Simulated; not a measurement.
Results of a calculation; reference values are marked as such.
Species: neutral nitrogen. Configuration: [He] 2s2 2p3.

Code: a radial shooting solver on a logarithmic mesh with Libxc functionals. Model: non-relativistic Kohn-Sham, RPBE, spin-polarised, spherical densities, point nucleus; open shells are filled with parallel spins first.

Energy parts (hartree):
part                      energy
total                  -54.60823
kinetic                 54.45476
electron-nucleus      -128.35577
Hartree                 26.07836
exchange-correlation    -6.78558

Orbitals (lengths in bohr, moments of r in powers of bohr; <r^-3> diverges for s and p1/2):
orbital  occ.  eigenvalue (hartree)     <r>    <r^4>  <r^-3>
1s up       1             -14.12022  0.2300  0.01353       -
1s down     1             -14.07009  0.2292  0.01327       -
2s up       1              -0.73176   1.303    8.305       -
2s down     1              -0.56221   1.366    10.83       -
2p up       3              -0.30389   1.436    18.91   3.214
2p down     0              -0.14989   1.674    43.13   2.669

The highest occupied level is 2p up at -8.269 eV. Summed over all electrons, <r^2> = 12.59 bohr^2, which gives a Langevin (diamagnetic) susceptibility term of -9.98 x 10^-6 cm^3/mol. Spin moment in Bohr magnetons: 3. The density falls to 0.001 e/bohr^3 at r = 3.42 bohr. The spin density at the nucleus is 0.0173 e/bohr^3 (1s -0.4507, 2s 0.4680), a Fermi contact field of 0.908 T. The electron density at the nucleus is 207.5 e/bohr^3. For comparison, the ionisation energy in NIST's Atomic Spectra Database is 14.534 eV (measured). In exact Kohn-Sham theory the highest level is minus the ionisation energy, but local and semilocal functionals leave it too shallow, through self-interaction and a potential that decays too fast; potentials with the right tail come closer. Virial ratio -V/T = 2.00282.

Cost: the calculation behind this took 0.06 s on one thread (processor not recorded).
